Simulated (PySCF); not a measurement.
A species of formula C6H4F2 has this rotational fingerprint, computed with PySCF 2.14.0, PBE0-D3(BJ)/def2-SVP geometry optimisation, gas phase:

```
Rotational constants : A = 3759, B = 1763, C = 1200 MHz
Dipole components    : |μa| = 0.00 D, |μb| = 1.34 D, |μc| = 0.00 D
Inertial defect      : 0.00 u·Å²
κ                    : -0.56
```

Question: Which candidate fits, each taken in the one conformer that was computed?
A. `CC(F)=C=C=C=CF`
B. metadifluorobenzene (`Fc1cccc(F)c1`)
C. `[CH:1]#[C:2][C:3]1=[CH:4][C@H:5]1[CH:6]([F:7])[F:8]` with C4–C5–C6–F7 151°
D. `Fc1ccccc1F`
E. `[CH:1]#[C:2]/[CH:3]=[C:4](\[F:5])[C:6](=[CH2:7])[F:8]` with C3–C4–C6–C7 180°
F. `Fc1ccc(F)cc1`

Answer: B. It is Fc1cccc(F)c1, an asymmetric top, point group C2v. The candidates at the same level (rigid rotor, commonest isotopes):

```json
{"SMILES": "Fc1cccc(F)c1", "A (MHz)": "3759", "B (MHz)": "1763", "C (MHz)": "1200", "μa (D)": "0.00", "μb (D)": "1.34", "μc (D)": "0.00", "Δ (u·Å²)": "0.00", "point group": "C2v", "rotor": "asymmetric top"}
{"SMILES": "C#C/C=C(\\F)C(=C)F", "A (MHz)": "4848", "B (MHz)": "1213", "C (MHz)": "970.1", "μa (D)": "0.40", "μb (D)": "0.20", "μc (D)": "0.00", "Δ (u·Å²)": "-0.01", "point group": "Cs", "rotor": "asymmetric top"}
{"SMILES": "C#CC1=C[C@H]1C(F)F", "A (MHz)": "4404", "B (MHz)": "1185", "C (MHz)": "968.0", "μa (D)": "2.23", "μb (D)": "1.18", "μc (D)": "0.60", "Δ (u·Å²)": "-19.15", "point group": "C1", "rotor": "asymmetric top"}
{"SMILES": "Fc1ccc(F)cc1", "A (MHz)": "5668", "B (MHz)": "1428", "C (MHz)": "1141", "μa (D)": "0.00", "μb (D)": "0.00", "μc (D)": "0.00", "Δ (u·Å²)": "0.00", "point group": "D2h", "rotor": "asymmetric top"}
{"SMILES": "CC(F)=C=C=C=CF", "A (MHz)": "7931", "B (MHz)": "616.9", "C (MHz)": "591.3", "μa (D)": "1.18", "μb (D)": "1.61", "μc (D)": "1.03", "Δ (u·Å²)": "-28.36", "point group": "C1", "rotor": "near-prolate asymmetric top"}
{"SMILES": "Fc1ccccc1F", "A (MHz)": "3279", "B (MHz)": "2231", "C (MHz)": "1327", "μa (D)": "2.27", "μb (D)": "0.00", "μc (D)": "0.00", "Δ (u·Å²)": "0.00", "point group": "C2v", "rotor": "asymmetric top"}
```

`Fc1ccc(F)cc1` has A 51 % too high; `C#C/C=C(\F)C(=C)F` has B 31 % too low; `C#CC1=C[C@H]1C(F)F` has B 33 % too low; `CC(F)=C=C=C=CF` has A 111 % too high; `Fc1ccccc1F` has B 27 % too high. In the right answer the symmetry axis of this C2v structure is b, so μa and μc vanish by symmetry. No structure here is proved a minimum.

Cost: 6 timed runs behind this (PBE0-D3(BJ)/def2-SVP geometry optimisation; inputs of 12 atoms) needed 24 s to 3.3 min of wall time each (median 33 s), on one thread of various AMD EPYC and Arm Neoverse processors (where recorded). Some hosts were shared with other jobs.
